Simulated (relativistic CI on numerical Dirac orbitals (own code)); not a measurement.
Energy levels of Og CI

These numbers are calculated, not measured: Dirac-Coulomb-Breit CI, orbitals from a KLI potential per configuration, a model potential for QED, unscaled Slater integrals (own radial code, finite nucleus).

Configurations in the expansion (outside the closed core [Ne]): 3s²3p⁶, 3s²3p⁵3d, 3s3p⁶3d, 3s²3p⁵4s, 3s²3p⁵4p, 3s²3p⁵4d, 3s²3p⁵4f, 3s3p⁶4s, 3s3p⁶4p, 3s²3p⁵5s, 3s²3p⁵5p, 3s3p⁶4d, 3p⁶3d4p, 3s3p⁶4f, 3s²3p⁵5d, 3s²3p⁵5f, 3s²3p⁵5g, 3s²3p⁵6s, 3s²3p⁵6p, 3s²3p⁵6d, 3s3p⁶5s, 3s3p⁶5p, 3p⁶3d², 3p⁵3d³, 3p⁵3d²4s, 3p⁵3d²4p, 3p⁵3d²4d, 3p⁵3d²4f, 3p⁶3d4s, 3p⁵3d4s², 3p⁵3d4s4p, 3p⁵3d4s4d, 3p⁵3d4s4f. Double excitations out of closed p, d and f shells are left out; levels of such configurations are missing from the list, as are those of other unlisted configurations, and high levels can miss mixing partners. These lack a partner that the ground configuration has and come out too high: 3s²3p⁵5s, 3s²3p⁵5p, 3s²3p⁵5d, 3s²3p⁵5f, 3s²3p⁵5g.

| No. | Configuration | Term | J | E (eV) | % | Landé g | jj configuration (%) |
| --- | --- | --- | --- | --- | --- | --- | --- |
| 1 | 3s²3p⁶ | ¹S | 0 | 0.0 | 100 |  | closed (100) |
| 2 | 3s²3p⁵3d | ³P° | 0 | 444.0 | 100 |  | 3p3/2^3 3d3/2 (100) |
| 3 | 3s²3p⁵3d | ³F° | 3 | 466.8 | 54 | 1.029 | 3p3/2^3 3d3/2 (100) |
| 4 | 3s²3p⁵3d | ³P° | 1 | 466.8 | 57 | 1.059 | 3p3/2^3 3d3/2 (100) |
| 5 | 3s²3p⁵3d | ³D° | 2 | 476.7 | 53 | 1.030 | 3p3/2^3 3d3/2 (100) |
| 6 | 3s²3p⁵3d | ³F° | 4 | 1123.6 | 100 | 1.214 | 3p3/2^3 3d5/2 (100) |
| 7 | 3s²3p⁵3d | ¹D° | 2 | 1135.7 | 47 | 1.175 | 3p3/2^3 3d5/2 (100) |
| 8 | 3s²3p⁵3d | ³D° | 3 | 1154.9 | 71 | 1.202 | 3p3/2^3 3d5/2 (100) |
| 9 | 3s²3p⁵3d | ¹P° | 1 | 1207.9 | 60 | 1.036 | 3p3/2^3 3d5/2 (100) |
| 10 | 3s²3p⁵3d | ³F° | 2 | 4454.2 | 74 | 0.723 | 3p1/2 3p3/2^4 3d3/2 (100) |
| 11 | 3s²3p⁵3d | ³D° | 1 | 4529.5 | 49 | 0.801 | 3p1/2 3p3/2^4 3d3/2 (100) |
| 12 | 3s3p⁶3d | ³D | 1 | 4883.7 | 100 | 0.466 | 3s 3d3/2 (100) |
| 13 | 3s3p⁶3d | ³D | 2 | 4898.6 | 63 | 1.061 | 3s 3d3/2 (100) |
| 14 | 3s²3p⁵3d | ³P° | 2 | 5131.8 | 47 | 1.257 | 3p1/2 3p3/2^4 3d5/2 (100) |
| 15 | 3s²3p⁵3d | ³F° | 3 | 5139.9 | 44 | 1.072 | 3p1/2 3p3/2^4 3d5/2 (100) |
| 16 | 3s3p⁶3d | ³D | 3 | 5553.2 | 100 | 1.295 | 3s 3d5/2 (100) |
| 17 | 3s3p⁶3d | ¹D | 2 | 5583.1 | 63 | 1.031 | 3s 3d5/2 (100) |
| 18 | 3s²3p⁵4s | ³P° | 2 | 6201.4 | 100 | 1.464 | 3p3/2^3 4s (100) |
| 19 | 3s²3p⁵4s | ¹P° | 1 | 6210.1 | 67 | 1.126 | 3p3/2^3 4s (100) |
| 20 | 3s²3p⁵4p | ³P | 1 | 6365.8 | 50 | 1.463 | 3p3/2^3 4p1/2 (100) |
| 21 | 3s²3p⁵4p | ³D | 2 | 6368.2 | 50 | 1.130 | 3p3/2^3 4p1/2 (100) |
| 22 | 3s²3p⁵4p | ³D | 3 | 7922.6 | 100 | 1.304 | 3p3/2^3 4p3/2 (100) |
| 23 | 3s²3p⁵4p | ¹P | 1 | 7922.8 | 56 | 1.302 | 3p3/2^3 4p3/2 (100) |
| 24 | 3s²3p⁵4p | ³P | 2 | 7934.2 | 67 | 1.304 | 3p3/2^3 4p3/2 (100) |
| 25 | 3s²3p⁵4p | ¹S | 0 | 7975.1 | 65 |  | 3p3/2^3 4p3/2 (100) |
| 26 | 3s²3p⁵4d | ³P° | 0 | 8128.8 | 100 |  | 3p3/2^3 4d3/2 (100) |
| 27 | 3s²3p⁵4d | ³F° | 3 | 8137.4 | 53 | 1.036 | 3p3/2^3 4d3/2 (100) |
| 28 | 3s²3p⁵4d | ³P° | 1 | 8137.4 | 56 | 1.054 | 3p3/2^3 4d3/2 (100) |
| 29 | 3s²3p⁵4d | ³D° | 2 | 8145.2 | 54 | 1.040 | 3p3/2^3 4d3/2 (100) |
| 30 | 3s²3p⁵4d | ³F° | 4 | 8408.7 | 100 | 1.224 | 3p3/2^3 4d5/2 (100) |
| 31 | 3s²3p⁵4d | ¹P° | 1 | 8414.0 | 61 | 1.081 | 3p3/2^3 4d5/2 (100) |
| 32 | 3s²3p⁵4d | ¹D° | 2 | 8414.1 | 47 | 1.188 | 3p3/2^3 4d5/2 (100) |
| 33 | 3s²3p⁵4d | ³D° | 3 | 8420.5 | 71 | 1.215 | 3p3/2^3 4d5/2 (100) |
| 34 | 3s²3p⁵4f | ³D | 1 | 8562.1 | 100 | 0.496 | 3p3/2^3 4f5/2 (100) |
| 35 | 3s²3p⁵4f | ³G | 4 | 8572.3 | 54 | 1.010 | 3p3/2^3 4f5/2 (100) |
| 36 | 3s²3p⁵4f | ³D | 2 | 8577.4 | 49 | 0.907 | 3p3/2^3 4f5/2 (99) |
| 37 | 3s²3p⁵4f | ³F | 3 | 8582.5 | 50 | 0.974 | 3p3/2^3 4f5/2 (100) |
| 38 | 3s²3p⁵4f | ³G | 5 | 8675.4 | 100 | 1.176 | 3p3/2^3 4f7/2 (100) |
| 39 | 3s²3p⁵4f | ¹F | 3 | 8685.8 | 44 | 1.123 | 3p3/2^3 4f7/2 (100) |
| 40 | 3s²3p⁵4f | ³F | 4 | 8694.1 | 71 | 1.158 | 3p3/2^3 4f7/2 (100) |
| 41 | 3s²3p⁵4f | ¹D | 2 | 8700.0 | 62 | 1.010 | 3p3/2^3 4f7/2 (99) |
| 42 | 3p⁶3d² | ³F | 2 | 9798.2 | 69 | 0.755 | 3d3/2^2 (100) |
| 43 | 3p⁶3d² | ³P | 0 | 9847.7 | 62 |  | 3d3/2^2 (100) |
| 44 | 3s²3p⁵4s | ³P° | 0 | 10218.2 | 100 |  | 3p1/2 3p3/2^4 4s (100) |
| 45 | 3s²3p⁵4s | ³P° | 1 | 10221.9 | 67 | 1.288 | 3p1/2 3p3/2^4 4s (100) |
| 46 | 3p⁵3d³ | ³D° | 2 | 10248.5 | 28 | 1.037 | 3p3/2^3 3d3/2^3 (100) |
| 47 | 3p⁵3d³ | ³P° | 1 | 10263.9 | 25 | 1.021 | 3p3/2^3 3d3/2^3 (99) |
| 48 | 3p⁵3d³ | ³F° | 3 | 10264.7 | 26 | 1.028 | 3p3/2^3 3d3/2^3 (100) |
| 49 | 3p⁵3d³ | ³P° | 0 | 10267.6 | 54 |  | 3p3/2^3 3d3/2^3 (100) |
| 50 | 3s²3p⁵4p | ³D | 1 | 10379.0 | 74 | 0.621 | 3p1/2 3p3/2^4 4p1/2 (100) |
| 51 | 3s²3p⁵4p | ³P | 0 | 10422.0 | 65 |  | 3p1/2 3p3/2^4 4p1/2 (100) |
| 52 | 3p⁶3d² | ³F | 3 | 10462.3 | 100 | 1.047 | 3d3/2 3d5/2 (100) |
| 53 | 3p⁶3d² | ³P | 2 | 10482.0 | 50 | 1.134 | 3d3/2 3d5/2 (100) |
| 54 | 3p⁶3d² | ¹G | 4 | 10485.9 | 78 | 1.018 | 3d3/2 3d5/2 (100) |
| 55 | 3p⁶3d² | ³P | 1 | 10494.8 | 100 | 1.468 | 3d3/2 3d5/2 (100) |
| 56 | 3s3p⁶4s | ³S | 1 | 10636.2 | 99 | 1.952 | 3s 4s (99) |
| 57 | 3s²3p⁵5s | ³P° | 2 | 10642.2 | 100 | 1.467 | 3p3/2^3 5s (100) |
| 58 | 3s²3p⁵5s | ¹P° | 1 | 10644.8 | 66 | 1.123 | 3p3/2^3 5s (100) |
| 59 | 3s3p⁶4s | ¹S | 0 | 10670.5 | 100 |  | 3s 4s (100) |
| 60 | 3s²3p⁵5p | ³P | 1 | 10723.3 | 50 | 1.462 | 3p3/2^3 5p1/2 (99) |
| 61 | 3s²3p⁵5p | ³D | 2 | 10723.4 | 50 | 1.133 | 3p3/2^3 5p1/2 (100) |
| 62 | 3s3p⁶4p | ³P° | 0 | 10802.9 | 100 |  | 3s 4p1/2 (100) |
| 63 | 3s3p⁶4p | ³P° | 1 | 10803.4 | 67 | 1.288 | 3s 4p1/2 (100) |
| 64 | 3p⁵3d³ | ⁵F° | 3 | 10893.6 | 37 | 1.216 | 3p3/2^3 3d3/2^2 3d5/2 (100) |
| 65 | 3p⁵3d³ | ⁵G° | 4 | 10902.1 | 32 | 1.149 | 3p3/2^3 3d3/2^2 3d5/2 (100) |
| 66 | 3p⁵3d³ | ³P° | 2 | 10907.0 | 21 | 1.307 | 3p3/2^3 3d3/2^2 3d5/2 (100) |
| 67 | 3p⁵3d³ | ³H° | 6 | 10909.1 | 41 | 1.067 | 3p3/2^3 3d3/2^2 3d5/2 (100) |
| 68 | 3p⁵3d³ | ³G° | 5 | 10913.2 | 35 | 1.098 | 3p3/2^3 3d3/2^2 3d5/2 (100) |
| 69 | 3p⁵3d³ | ⁵D° | 2 | 10915.7 | 37 | 1.221 | 3p3/2^3 3d3/2^2 3d5/2 (100) |
| 70 | 3p⁵3d³ | ⁵D° | 1 | 10916.8 | 38 | 0.974 | 3p3/2^3 3d3/2^2 3d5/2 (100) |

Energies count from the lowest computed level; ° marks odd parity. Filled j subshells are mostly left out of the jj labels.

The mean weight of the leading LS term, summed over parents, in these 70 levels is 65 %, and that of the leading jj configuration (from the same eigenvectors) 100 %, so jj coupling describes them better and the LS labels are nominal.

At this charge energies of transitions that change n are usually good to better than 1 %, and those within a shell (Δn = 0) to a few per cent.

LS names give the leading component of a level, which can be under half, so a name can repeat, a term be missing and a line seem to break the LS rules.

The calculation behind this took 3.4 s of wall time on one thread of Intel Xeon 6975P-C (Granite Rapids). The host was shared with other jobs, which can slow a run.
